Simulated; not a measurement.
CH7N2OSc, SMILES `C[O][Sc]([NH2])[NH2]`. Total charge 0; spin multiplicity 1.

```xyz
12

C     2.151    1.310    0.173
O     0.970    0.597    0.071
Sc   -0.621   -0.377   -0.052
N    -0.629   -2.351    0.248
N    -2.340    0.541   -0.485
H     2.533    1.587   -0.818
H     2.929    0.724    0.678
H     2.008    2.237    0.743
H    -1.440   -2.957    0.203
H     0.165   -2.937    0.470
H    -3.247    0.098   -0.571
H    -2.477    1.528   -0.660
```

Problem. List the harmonic frequencies (cm⁻¹, unscaled) at PBE0-D4/def2-TZVP. (Best estimate.)

Solution. Computed: 12i, 68, 70, 129, 144, 161, 281, 298, 386, 436, 497, 508, 532, 644, 666, 1180, 1181, 1228, 1478, 1490, 1491, 1543, 1550, 2990, 3049, 3050, 3541, 3542, 3628, 3629.

Wall times of runs on this molecule (12 atoms): PBE0-D4/def2-TZVP relaxation, 34 s; PBE0-D4/def2-TZVP vibrational analysis, 3.5 min. They ran on 4 threads of AMD EPYC 7R43. The hosts were shared, and the program was a development build.
